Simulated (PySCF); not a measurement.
Calculation: PBE-D3(BJ)/def2-TZVP // PBE-D3(BJ)/def2-SVP (PySCF). Isolated molecules, 0 K electronic values unless said otherwise. One relaxed conformer stands for a flexible species; it need not be the lowest. 

Reference species: [Mn(formamidinato)2] (excited quartet) (neutral, multiplicity 4).

| Property | Value |
|---|---|
| charge on the central atom (Mulliken) | 0.38 e |
| highest occupied spin orbital | -2.62 eV |

Changed species: [Co(formamidinato)2] (quartet; the order of the spin states depends on the level) (M = Co, multiplicity 4; the reference has M = Mn, multiplicity 4).

**Question.** Give the shifts of the charge on the central atom (Mulliken) and highest occupied spin orbital.

**Answer.** the charge on the central atom (Mulliken) drops by 0.06 e, to 0.32 e; the highest occupied spin orbital falls by 1.50 eV, to -4.12 eV.
